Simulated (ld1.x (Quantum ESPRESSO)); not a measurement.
Pseudopotential generation for U (Z = 92): TM, PBEsol, fully relativistic.

Input for ld1.x (Quantum ESPRESSO) 7.5:

```
&input
   title='U', zed=92., rel=2, dft='PBESOL', iswitch=3,
   config='[Rn] 5f3 6d1 7s2 7p0', rel_dist='average',
   nld=7, rlderiv=4.55, eminld=-6.0, emaxld=5.0, deld=0.02
 /
 &inputp
   pseudotype=2, tm=.true., lloc=3,
   nlcc=.false.,
   file_pseudopw='U.UPF', file_wfcaegen='ae.wfc', file_wfcncgen='nc.wfc', file_beta='beta', file_chi='chi'
 /
4
6S  1  0   2.00   0.00  1.65  1.65  0.0
6P  2  1   6.00   0.00  2.80  2.80  0.0
6D  3  2   1.00   0.00  4.20  4.20  0.0
5F  4  3   3.00   0.00  1.15  1.15  0.0
 &test
   configts(1)='5f3 6s2 6p6 6d1 7s2 7p0'
 /
```

Command:

```bash
ld1.x < U.in > U.out
```

Output (shortened: banner, matrices, multipoles, cross overlaps and the repeated all-electron block are left out):

```
[... start of the log left out ...]
     R is outside the sphere for l=    2 j= 2.50
       no projector for channel:   3
       no projector for channel:   3

     ---------------------- Testing the pseudopotential ----------------------

     U
     dirac relativistic calculation

     atomic number is 92.00   valence charge is 14.00
     dft =PBESOL   lsd =0 sic =0 latt =0  beta=0.20 tr2=1.0E-14
     mesh =1291 r(mesh) =  99.80432 xmin = -7.00 dx = 0.01250

     n l  j  nl             e AE (Ry)       e PS (Ry)    De AE-PS (Ry)
     4 3 2.5 5F   1( 1.29)       -0.27338       -0.19058       -0.08280  !
     4 3 3.5 5F   1( 1.71)       -0.21240       -0.19058       -0.02183  !
     1 0 0.5 6S   1( 2.00)       -3.50264       -0.05626       -3.44638  !
     2 1 0.5 6P   1( 2.00)       -2.20117       -0.01010       -2.19107  !
     2 1 1.5 6P   1( 4.00)       -1.54702       -0.00661       -1.54041  !
     3 2 1.5 6D   1( 0.40)       -0.19553       -0.00001       -0.19552  !
     3 2 2.5 6D   1( 0.60)       -0.15926       -0.00001       -0.15925  !
     2 0 0.5 7S   1( 2.00)       -0.31412       -0.31412        0.00000
     3 1 0.5 7P   1( 0.00)       -0.11665       -0.11665        0.00000
     3 1 1.5 7P   1( 0.00)       -0.07307       -0.07307        0.00000

     eps = 4.8E+00  iter =201

     Etot =  -56151.948719 Ry,  -28075.974359 Ha, -763986.182527 eV
     Etotps =    -1.359143 Ry,      -0.679571 Ha,     -18.492080 eV

     Ekin =      -1.359143 Ry,      -0.679571 Ha,     -18.492080 eV
     Encl =       0.000000 Ry,       0.000000 Ha,       0.000000 eV
     Ehrt =       0.000000 Ry,       0.000000 Ha,       0.000000 eV
     Ecxc =       0.000000 Ry,       0.000000 Ha,       0.000000 eV

     ---------------------- End of pseudopotential test ----------------------
```

The run took about 3.5 s on one core of a shared server CPU.
